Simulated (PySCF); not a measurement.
# A survey of 29Si NMR shifts

PySCF 2.14 calculation with GFN2-xTB structure and σ from GIAO-PBE0/pcSseg-1; one computed conformer, gas phase, no relativistic terms, averaged over atoms made equivalent by symmetry, fast rotation or ring inversion.

Shieldings were converted by a linear fit to measured shifts: 29Si (scatter 8.9 ppm rms, 25.8 ppm with the 6 outliers that the fit left out vs TMS, solution or neat liquid). Occasional misses reach two or three times the rms, and more in compound classes unlike the fitted ones.

(1) Give the 29Si shifts of `CCP1C=CC([SiH3])C=C1`, `C[SiH2]C[SiH2]S[SiH3]`, `Cc1[pH]c([SiH3])c(C)c1C`.

(2) Order these by 29Si shift, lowest first.
A. CCS[C@@H]1C[Si@H]1C(=O)O
B. C=Cn1nnc(C(C)=O)c1[SiH3]
C. CO/C=C/[Si@@H]1OCCS1
D. Cc1cc([SiH3])c(C)[pH]1

## Answers

(1) 
| compound | environment | δ (ppm) |
| --- | --- | --- |
| CCP1C=CC([SiH3])C=C1 | silicon bonded to C, 3 H | -79.4 |
| [CH3:1][SiH2:2][CH2:3][SiH2:4][S:5][SiH3:6] | Si4: silicon bonded to C, S, 2 H | -29.0 |
| [CH3:1][SiH2:2][CH2:3][SiH2:4][S:5][SiH3:6] | Si2: silicon bonded to 2 C, 2 H | -46.0 |
| [CH3:1][SiH2:2][CH2:3][SiH2:4][S:5][SiH3:6] | Si6: silicon bonded to S, 3 H | -56.2 |
| Cc1[pH]c([SiH3])c(C)c1C | silicon bonded to C, 3 H | -79.7 |

(2) A (-123.6 ppm, silicon bonded to 3 C, H, in a 3-membered ring), B (-87.2 ppm, silicon bonded to C, 3 H), D (-78.9 ppm, silicon bonded to C, 3 H), C (1.1 ppm, silicon bonded to C, O, S, H, in a 5-membered ring).

Time and hardware: 7 timed runs behind this (PBE0/pcSseg-1 NMR shielding; inputs of 18 to 22 atoms) took 40 s to 2 min of wall time each (median 50 s), on one thread of various Arm Neoverse and Intel Xeon processors (where recorded). Some hosts were shared with other jobs.
